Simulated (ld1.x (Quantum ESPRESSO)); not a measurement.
## astatine, TM: configuration errors across variants

| Property | Result |
| --- | --- |
| Element | astatine (At) |
| Generator | ld1.x (Quantum ESPRESSO) 7.5 |
| Type | norm-conserving Troullier–Martins (Kleinman–Bylander form) |
| Functional | PBE |
| Relativity | fully relativistic |
| Frozen core | [Xe] 4f14 5d10 |
| Valence charge | 7 |
| Reference configuration | 6s2 6p3 (charge +2) |
| Partial waves | 6p (bound): rc 1.90 bohr; 6d channel at 0.4 Ry: rc 1.70 bohr; 6s (bound): rc 1.65 bohr |
| Local potential | the s channel |
| Core correction | none |

Open shells are filled in proportion to 2j + 1 (rel_dist='average').

All-electron excitation energies from the reference (eV): (1) 6s2 6p5 -29.632; (2) 6s2 6p4 -18.935; (3) 6s2 6p2 27.893; (4) 6s2 6p1 65.317; (5) 6s2 6p4.5 -25.260; (6) 6s1 6p5 -5.754; (7) 6s2 6p5.3 -31.373.

2 further variants failed, have other tests or too few solved ones, and are left out.

A true bound ghost makes a file unfit for plane-wave use even where its test errors are small: the radial tests pick states by their node count and pass the ghost by.

Errors AE − PS in meV (a dash: test not solved or not reliable):

```tsv
change	(1)	(2)	(3)	(4)	(5)	(6)	(7)	bound ghosts
base	+6.3	+1.1	+2.0	+25	+2.9	+14	+9.1	d3/2, d5/2
core correction a·sin(br)/r model core inside 1.48 bohr	-20	-8.5	-20	-115	-15	-12	-21	d3/2, d5/2
wave 6d channel at 0.4 Ry: rc 1.70 bohr becomes 6d channel at 1.47 Ry: rc 1.70 bohr	+6.3	+1.1	+2.0	+25	+2.9	+14	+9.1	d3/2, d5/2
wave 6p (bound): rc 1.90 bohr becomes 6p (bound): rc 2.00 bohr	+6.4	+1.2	+2.5	+29	+3.1	+13	+9.1	d3/2, d5/2
all radii scaled by about 1.26 (s 2.08, p 2.40, d 2.14 bohr)	+6.8	+1.3	+2.6	+29	+3.3	+12	+9.6	none
wave 6d channel at 0.4 Ry: rc 1.70 bohr becomes 6d channel at 0.4 Ry: rc 1.36 bohr	+6.3	+1.1	+2.0	+25	+2.9	+14	+9.1	d3/2, d5/2
```

Q: Give the same row for: wave 6s (bound): rc 1.65 bohr becomes 6s (bound): rc 2.36 bohr.

A: +17, +4.5, +7.0, +48, +9.7, +9.9, +22; bound ghosts: d3/2, d5/2.

Cost: 7 timed runs behind this needed 3.1 to 3.8 s of wall time each (median 3.4 s), on one thread (processor not recorded).
